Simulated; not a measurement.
HF$_{2}$GaO (SMILES [OH][Ga]([F])[F]), singlet, geometry from GFN2-xTB (such geometries of metal compounds can be far from the true shape).

Input for the program:
Input:
```yaml
crystal:
  periodic: [false, false, false]
  atoms:
    - {symbol: Ga, position_ang: [0.01660715, 0.02228652, -0.00211523]}
    - {symbol: F, position_ang: [-1.41688710, -0.94345032, -0.22115885]}
    - {symbol: F, position_ang: [0.01897671, 1.61412545, -0.66844445]}
    - {symbol: O, position_ang: [1.35494208, -0.64772354, 0.86127947]}
    - {symbol: H, position_ang: [1.22683524, -1.54516997, 1.18176621]}
basis:
  gaussian:
    orbitals: def2-SVPD
hamiltonian:
  xc: pbe
```

Task: What does this run give for the total energy, number of basis functions?

Result: 
```json
{
 "total_energy": "-2199.4821 Eh",
 "number_of_basis_functions": "115"
}
```
